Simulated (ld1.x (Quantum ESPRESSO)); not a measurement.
# Plane-wave convergence, ultrasoft potential for Si

```
Element                 : silicon (Si)
Generator               : ld1.x (Quantum ESPRESSO) 7.5
Type                    : ultrasoft
Functional              : PBEsol
Relativity              : scalar-relativistic
Frozen core             : [Ne]
Valence charge          : 4
Reference configuration : 3s2 3p1.5 (charge +0.5)
Partial waves           : 3s (bound): rcut 1.25, rcutus 1.70 bohr; 3s channel at -0.7 Ry: rcut 1.25, rcutus 1.70 bohr; 3p (bound): rcut 1.35, rcutus 1.55 bohr; 3p channel at 0.1 Ry: rcut 1.35, rcutus 1.55 bohr
Local potential         : all-electron potential smoothed inside 1.45 bohr (lloc = -2)
Core correction         : a·sin(br)/r model core, default radius (core density twice the valence density)
Augmentation charge     : PSQ, radius 1.05 bohr
```

The pseudo-atom Hamiltonian at the reference potential is diagonalised in spherical Bessel functions j_l(qr) that vanish at 20 bohr, with q² up to the cutoff. All-electron valence levels (Ry): 3s -1.0790, 3p -0.5622.

Problem. How do the lowest levels (Ry) of each channel move with the cutoff, and are there ghosts?

Solution.

```json
{"cutoff (Ry)": "8", "s #1": "-1.0716", "p #1": "-0.5602", "p #2": "-0.0782", "d #1": "-0.0592", "d #2": "0.0234", "f #1": "0.0339", "f #2": "0.1438", "Σ f·Δε (mRy)": "17.9"}
{"cutoff (Ry)": "10", "s #1": "-1.0762", "p #1": "-0.5602", "p #2": "-0.0783", "d #1": "-0.0597", "d #2": "0.0230", "f #1": "0.0339", "f #2": "0.1438", "Σ f·Δε (mRy)": "8.8"}
{"cutoff (Ry)": "12", "s #1": "-1.0782", "p #1": "-0.5605", "p #2": "-0.0783", "d #1": "-0.0599", "d #2": "0.0228", "f #1": "0.0339", "f #2": "0.1438", "Σ f·Δε (mRy)": "4.3"}
{"cutoff (Ry)": "15", "s #1": "-1.0788", "p #1": "-0.5613", "p #2": "-0.0783", "d #1": "-0.0600", "d #2": "0.0227", "f #1": "0.0339", "f #2": "0.1438", "Σ f·Δε (mRy)": "2.0"}
{"cutoff (Ry)": "18", "s #1": "-1.0789", "p #1": "-0.5617", "p #2": "-0.0784", "d #1": "-0.0601", "d #2": "0.0226", "f #1": "0.0339", "f #2": "0.1438", "Σ f·Δε (mRy)": "1.2"}
{"cutoff (Ry)": "21", "s #1": "-1.0789", "p #1": "-0.5620", "p #2": "-0.0784", "d #1": "-0.0601", "d #2": "0.0226", "f #1": "0.0339", "f #2": "0.1438", "Σ f·Δε (mRy)": "0.7"}
{"cutoff (Ry)": "25", "s #1": "-1.0790", "p #1": "-0.5622", "p #2": "-0.0784", "d #1": "-0.0601", "d #2": "0.0226", "f #1": "0.0339", "f #2": "0.1438", "Σ f·Δε (mRy)": "0.3"}
{"cutoff (Ry)": "30", "s #1": "-1.0790", "p #1": "-0.5622", "p #2": "-0.0784", "d #1": "-0.0601", "d #2": "0.0226", "f #1": "0.0339", "f #2": "0.1438", "Σ f·Δε (mRy)": "0.2"}
{"cutoff (Ry)": "400", "s #1": "-1.0791", "p #1": "-0.5622", "p #2": "-0.0784", "d #1": "-0.0601", "d #2": "0.0226", "f #1": "0.0339", "f #2": "0.1438", "Σ f·Δε (mRy)": "0.0"}
```

Result: no extra level below or beside the all-electron valence levels (s, p, d, f tested); 10 mRy is reached at 10 Ry and 1 mRy at 21 Ry.

Test run stopped at test 3 of 7 (negative rho).

The run behind this took 0.98 s (wall time) on one thread (processor not recorded).
